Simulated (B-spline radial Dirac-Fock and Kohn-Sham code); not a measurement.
# EELS cross sections of the Cn M1 edge

System: atomic copernicium, 1s2 2s2 2p6 3s2 3p6 3d10 4s2 4p6 4d10 4f14 5s2 5p6 5d10 5f14 6s2 6p6 6d10 7s2 (predicted ground configuration). Method: the first Born approximation with generalised oscillator strengths from a Dirac-Hartree-Slater potential (longitudinal and transverse terms; continuum final states only, so no white lines or fine structure). Computed with an atomic code on a B-spline grid. The edge is taken at 10506.9 eV (orbital energy of the model).

The run's input, task.json:

```json
{"items": [{
  "Z": 112,
  "q": 0,
  "cfg": [[1, 0, 2], [2, 0, 2], [2, 1, 6], [3, 0, 2], [3, 1, 6], [3, 2, 10], [4, 0, 2], [4, 1, 6], [4, 2, 10], [4, 3, 14], [5, 0, 2], [5, 1, 6], [5, 2, 10], [5, 3, 14], [6, 0, 2], [6, 1, 6], [6, 2, 10], [7, 0, 2]],
  "A": 285,
  "rrms": 6.0716,
  "do": "eels",
  "beams": [[60, 20], [60, 50], [80, 5], [80, 10], [80, 20], [100, 5], [100, 10], [100, 20], [120, 10], [120, 20], [200, 5], [200, 50], [300, 5], [300, 10]]
}]}
```

Launch: `python xray2_run.py task.json out`

Partial cross sections σ(β, Δ) in barn, integrated over a window Δ above the edge and up to the collection semi-angle β, for parallel illumination:

```tsv
E₀ (kV)	β (mrad)	Δ = 25 eV	Δ = 50 eV	Δ = 100 eV	Δ = 200 eV	Δ = 300 eV
60	20	0.00588	0.0120	0.0241	0.0475	0.0700
60	50	0.0340	0.0696	0.140	0.277	0.409
80	5	0.000517	0.00104	0.00208	0.00410	0.00603
80	10	0.00206	0.00415	0.00828	0.0163	0.0240
80	20	0.00806	0.0163	0.0325	0.0640	0.0943
100	5	0.000664	0.00133	0.00265	0.00521	0.00767
100	10	0.00264	0.00529	0.0105	0.0207	0.0305
100	20	0.0102	0.0205	0.0409	0.0805	0.119
120	10	0.00323	0.00646	0.0128	0.0252	0.0371
120	20	0.0124	0.0248	0.0494	0.0971	0.143
200	5	0.00147	0.00292	0.00578	0.0113	0.0167
200	50	0.0840	0.170	0.340	0.671	0.992
300	5	0.00246	0.00486	0.00961	0.0188	0.0276
300	10	?	?	?	?	?
```

Question: Give the row for 300 kV and 10 mrad.

Answer: 0.00989 b for 25 eV, 0.0195 b for 50 eV, 0.0387 b for 100 eV, 0.0758 b for 200 eV, 0.111 b for 300 eV.
